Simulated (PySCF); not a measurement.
An unknown is described by computed data only.

Formula: CH11NOSi3.

| Item | Value |
| --- | --- |
| UV, strongest line | among the 10 lowest singlet transitions: S7 at 7.15 eV (174 nm, f = 0.053) [TDDFT CAM-B3LYP/def2-SVPD] |
| Rotational structure | rotational constants A, B, C: 1.987, 1.435, 0.897 GHz [PBE0-D3(BJ)/def2-SVP] |
| 13C NMR | chemical shifts (computed TMS as zero) by class: 36.5 (1 C) ppm [GIAO KT3/pcSseg-1] |
| Dipole | 1.74 D [CAM-B3LYP/def2-SVPD] |
| Valence photoelectron | vertical ionisation energy: 8.80 eV [ΔSCF CAM-B3LYP/def2-SVPD] |
| XPS | Si2p3/2 106.5, Si2p3/2 107.0, Si2p3/2 107.2, C1s 291.6, N1s 404.5, O1s 537.5, Si1s 1846.3, Si1s 1846.8, Si1s 1847.2 eV [ΔSCF SCAN, pcX-2 on the ionised atom, pcseg-1 elsewhere, spin-free X2C, 2p3/2 from a spin–orbit splitting computed afterwards within the 2p shell] |
| 1H NMR | chemical shifts (computed TMS as zero) by class: 5.22 (2 H), 4.82 (3 H), 4.78 (2 H), 2.78 (3 H), -0.84 (1 H) ppm [GIAO KT3/pcSseg-1] |
| UV, first state | lowest singlet excitation: 5.56 eV (223 nm, f = 0.003) [TDDFT CAM-B3LYP/def2-SVPD] |

Gas-phase values; electronic properties from PySCF, density fitting. Levels stand in brackets. Geometry: PBE0-D3(BJ)/def2-SVP, one conformer, isolated molecule. Each NMR value is the plain mean over a class of atoms that symmetry, rotation or inversion makes alike.

**Question.** What is the compound? Reason from the data.

**Answer.** Numbering: `[CH3:1][NH:2][SiH2:3][SiH2:4][O:5][SiH3:6]`. Its formula, CH11NOSi3, gives 0 degrees of unsaturation, so no ring and no π bond. The one carbon: N-methyl carbon [C1] (36.5 ppm). Hydrogen classes from least to most shielded: 2 H on an oxygen-bound silicon, Si4 (5.22 ppm), 3 H on an oxygen-bound silicon, Si6 (4.82 ppm), 2 H on an SiH2 silicon, Si3 (4.78 ppm), 3 H on an N-methyl carbon, C1 (2.78 ppm, a mean of values up to 0.7 ppm apart in this geometry), 1 H on a silicon-bound nitrogen, N2 (-0.84 ppm). The core levels belong to: Si2p3/2 106.5 eV, SiH2 silicon [Si3]; Si2p3/2 107.0 eV, oxygen-bound silicon [Si4]; Si2p3/2 107.2 eV, oxygen-bound silicon [Si6]; C1s 291.6 eV, N-methyl carbon [C1]; N1s 404.5 eV, silicon-bound nitrogen [N2]; O1s 537.5 eV, siloxane oxygen [O5]; Si1s 1846.3 eV, SiH2 silicon [Si3]; Si1s 1846.8 eV, oxygen-bound silicon [Si4]; Si1s 1847.2 eV, oxygen-bound silicon [Si6]. The first electron is taken from the HOMO, whose largest Löwdin shares are 0.45 on the silicon-bound nitrogen, 0.13 on the SiH2 silicon, 0.08 on the N-methyl carbon and 0.07 on an oxygen-bound silicon. The optimised geometry has point group C1 and is an asymmetric top. Structure: `CN[SiH2][SiH2]O[SiH3]`. Computed isomers that give other values at the same levels: `C[SiH2][Si@@H](N)O[SiH3]` (core binding energies: Si2p3/2 106.1, Si2p3/2 106.9, Si2p3/2 107.4, C1s 290.3, N1s 404.6, O1s 537.4, Si1s 1845.8, Si1s 1846.9, Si1s 1847.3 eV); `C[Si@](N)([SiH3])O[SiH3]` (13C chemical shifts (computed TMS as zero) by class: 1.9 (1 C) ppm); `CN[Si@H]([SiH3])O[SiH3]` (core binding energies: Si2p3/2 106.3, Si2p3/2 106.9, Si2p3/2 107.3, C1s 291.7, N1s 404.5, O1s 537.4, Si1s 1846.0, Si1s 1846.9, Si1s 1847.2 eV). The assignments are read from this structure; whether some other isomer fits the data as well wasn't checked.

Conformer computed: `[CH3:1][NH:2][SiH2:3][SiH2:4][O:5][SiH3:6]`: C1–N2–Si3–Si4 152°, N2–Si3–Si4–O5 -44°, Si3–Si4–O5–Si6 14°.

Time and hardware: 7 timed runs behind this (inputs of 17 atoms) took 30 s to 8.1 min of wall time each (median 1.9 min), on one thread (processor not recorded). For example: KT3/pcSseg-1 NMR shielding (2 runs), 30 to 36 s each; TDDFT CAM-B3LYP/def2-SVPD, 2.6 min; PBE0-D3(BJ)/def2-SVP geometry optimisation, 8.1 min. Each time covers all that its run computed.
